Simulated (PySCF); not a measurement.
Relativistic terms along the 12-electron series

Hartree-Fock calculated with PySCF 2.14 for the closed shells 1s1/2, 2s1/2, 2p1/2, 2p3/2, 3s1/2, each ion in its own even-tempered s, p basis with a Gaussian nucleus. DC is four-component Dirac-Coulomb; Gaunt and Breit enter at first order (for levels, after relaxing the spinors in their mean field); X2C-1e keeps the bare 1/r₁₂; QED is absent.

| ion | E(DC) (hartree) | DC − non-relativistic (hartree) | X2C-1e − DC (hartree) | Gaunt (hartree) | Breit (hartree) |
| --- | --- | --- | --- | --- | --- |
| Cl⁵⁺ | -453.860 | -1.457 | 0.04141 | 0.1155 | 0.1071 |
| Rb²⁵⁺ | -2560.857 | -40.39 | 0.5012 | 1.546 | 1.412 |
| Cd³⁶⁺ | -4499.837 | -122.0 | 1.139 | 3.593 | 3.276 |
| Nd⁴⁸⁺ | -7304.085 | -317.4 | 2.322 | 7.406 | 6.751 |
| Yb⁵⁸⁺ | -10246.167 | -621.2 | 3.849 | 12.26 | 11.18 |
| Hg⁶⁸⁺ | -13810.923 | -1125 | 6.073 | 19.11 | 17.45 |
| Cm⁸⁴⁺ | -21079.440 | -2620 | 11.96 | 35.79 | 32.78 |
| Sg⁹⁴⁺ | -26879.154 | -4262 | 18.20 | 51.33 | 47.15 |

Question: Estimate the missing row, Co¹⁵⁺.

Answer: The calculation gives E(DC) (hartree) -1285.860; DC − non-relativistic (hartree) -10.60; X2C-1e − DC (hartree) 0.1847; Gaunt (hartree) 0.5505; Breit (hartree) 0.5048.

Question: With what power of Z does each term grow between Z = 27 and Z = 106?

Answer: DC − non-relativistic: 4.38; X2C-1e − DC: 3.36; Gaunt: 3.32; Breit: 3.32. One-electron relativistic terms scale as Z⁴α² at low Z and faster as Zα grows; two-electron ones (picture change, Gaunt, Breit) as Z³α².

Timing: 9 timed runs behind this took 62 s to 2.6 min of wall time each (median 1.8 min), on one thread of various AMD EPYC, Arm Neoverse and Intel Xeon processors. The hosts were shared with other jobs, which can slow a run.
